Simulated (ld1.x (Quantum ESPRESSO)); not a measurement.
astatine: PAW pseudisation with PW91, scalar-relativistic reference atom.

ld1.x (Quantum ESPRESSO) 7.5 input, shortened:

```
&input
   title='At', zed=85., rel=1, dft='PW91', iswitch=3,
   config='[Xe] 4f14 5d10 6s1.5 6p5.5'
 /
 &inputp
   pseudotype=3, lpaw=.true., tm=.true., lloc=-1, rcloc=1.65,
   nlcc=.true., new_core_ps=.true., rcore=0.90,
   which_augfun='PSQ', rmatch_augfun_nc=.true.
 /
6
6S  1  0   1.50   0.00  1.25  1.75  0.0
6S  1  0   0.00  -0.60  1.25  1.75  0.0
6P  2  1   5.50   0.00  2.00  2.55  0.0
6P  2  1   0.00   3.20  2.00  2.55  0.0
5D  3  2  10.00   0.00  0.90  1.00  0.0
5D  3  2   0.00   0.20  0.90  1.00  0.0
 &test
   configts(1)='5d10 6s1.5 6p5.5'
 /
```

Poles of the logarithmic derivatives, all-electron (AE) and pseudo (PS). Narrow ghost or core levels that the grid stepped over were put in at their known energies. s: poles at -0.9 (AE) and -4.5, -0.9 (PS) Ry. p: poles at 0.8 (AE) and 0.8 (PS) Ry. d: poles at -2.9, 3.3 (AE) and -2.9, 3.3 (PS) Ry. Test radius 2.76 bohr.

* Cutoffs needed: 110 Ry and 230 Ry (the cutoffs (Ry, on a coarse ladder) from which the occupation-weighted sum of valence levels, in a spherical-Bessel basis at the reference potential, stays within 10 and 1 mRy of its value at 400 Ry)
* Ghost test: ghost state, extra bound levels that the all-electron valence spectrum of the same l lacks: s at -60.8 eV; a true bound ghost makes a file unfit for plane-wave use (spherical-Bessel basis up to 400 Ry, 20 bohr box)
* Largest excitation error: -50 meV (all-electron minus pseudo) for 5d9 6s2 6p6, out of 7 test configurations
* Lowest eigenvalue of the overlap operator: 0.43 (s channel)
* Density cutoff estimated by the generator: 521 Ry

The calculation behind this took 4.2 s on one thread (processor not recorded).
